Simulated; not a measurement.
Q: The table gives one normalised radial function P(r) = r R(r) (large component) of Pa3+ in [Hg] 5f2 6p4 6d2 (r in bohr). Method: Dirac Kohn-Sham, PBE, spin-unpolarised, spherical densities, finite nucleus; open shells fill j = l - 1/2 first; Fermi nuclear charge, rms radius 5.6995 fm; computed with a radial shooting solver on a logarithmic mesh with Libxc functionals.

r	P
0.0008696	0.0009
0.001372	0.0021
0.002182	0.0049
0.003443	0.0108
0.005432	0.0233
0.00857	0.0474
0.01352	0.0879
0.0215	0.1395
0.03393	0.1602
0.05353	0.0696
0.08446	-0.1424
0.1333	-0.1960
0.2102	0.1610
0.3344	0.2411
0.5276	-0.3613
0.8323	-0.2232
1.313	0.6936
2.072	0.7702
3.295	0.2309
5.199	0.0172
8.203	0.0002

Which n and l does it have? It may be an empty orbital.

A: n = 6, l = 1: the number of nodes gives n - l - 1 = 4, the rise at small r points to l (this Dirac orbital starts outside the nucleus as r^gamma with gamma = sqrt((l + 1)^2 - (Z/c)^2) = 1.89; the j = 3/2 orbital of l + 1 starts with the same power, but with a smaller coefficient, and then steepens), and the extent must fit the shell. The curve is that of 6p3/2; the two j differ most near the nucleus, where j = l - 1/2 has the larger amplitude, and in heavy atoms j = l - 1/2 is also the more compact. 6p3/2: eigenvalue -44.808 eV, 4 radial nodes at r = 0.0631, 0.177, 0.409, 0.932 bohr, <r> = 1.86 bohr, 90 % of the charge inside 2.65 bohr.

The calculation behind this took 0.27 s of wall time on one thread (processor not recorded).
